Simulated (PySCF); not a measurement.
Input for PySCF:
```python
from pyscf import gto, scf, dft

mol = gto.M(
    atom='''
C    -1.65634730    1.87644218   -0.36374093
C    -0.95294037    0.59143025   -0.45007657
C    -1.88348433   -0.59191470   -0.19904834
C     0.21475076    0.58077831    0.60352342
C     1.13290251   -0.58691461    0.34703274
C     2.26085605   -0.29995557   -0.61177397
O     0.96462992   -1.67010032    0.85157167
H    -2.48157420    1.99773403    0.31076320
H    -1.25949758    2.75053785   -0.84352557
H    -0.48813316    0.49254899   -1.43902477
H    -2.62839017   -0.65616209   -0.98871208
H    -2.39751921   -0.47206496    0.75176355
H    -1.32384492   -1.52292057   -0.17051116
H    -0.22966139    0.49164889    1.59477409
H     0.76497174    1.51843168    0.52816450
H     1.89641650    0.24134051   -1.48135408
H     2.73905432   -1.22539475   -0.92137717
H     2.99671484    0.32590792   -0.10903183
''',
    basis='6-31+g*',
    spin=1,
    verbose=3,
)

mf = dft.UKS(mol)
mf.xc = 'lda,vwn'
mf = mf.density_fit(auxbasis='def2-universal-jkfit')
mf.kernel()
```

Give the number of basis functions at the level DF-SVWN5/6-31+G* run with PySCF.

148

Predict the dipole moment from DF-SVWN5/6-31+G*.

2.72 D

Give the HOMO energy at the level DF-SVWN5/6-31+G*.

-4.71 eV

Estimate the Mulliken (on the basis functions themselves) charges in atom order that DF-SVWN5/6-31+G* returns for this input.

C1 -0.30, C2 -0.26, C3 -0.81, C4 -0.53, C5 0.39, C6 -0.82, O7 -0.36, H8 0.22, H9 0.21, H10 0.22, H11 0.24, H12 0.25, H13 0.26, H14 0.26, H15 0.24, H16 0.25, H17 0.27, H18 0.27

Give the <S^2> at the level DF-SVWN5/6-31+G*.

0.752

Predict the total energy from DF-SVWN5/6-31+G*.

-307.652320 Ha

These values belong to the state on which the SCF converged, which isn't shown to be the lowest.

Roughly what does it cost on one core?

roughly 30 core-seconds.
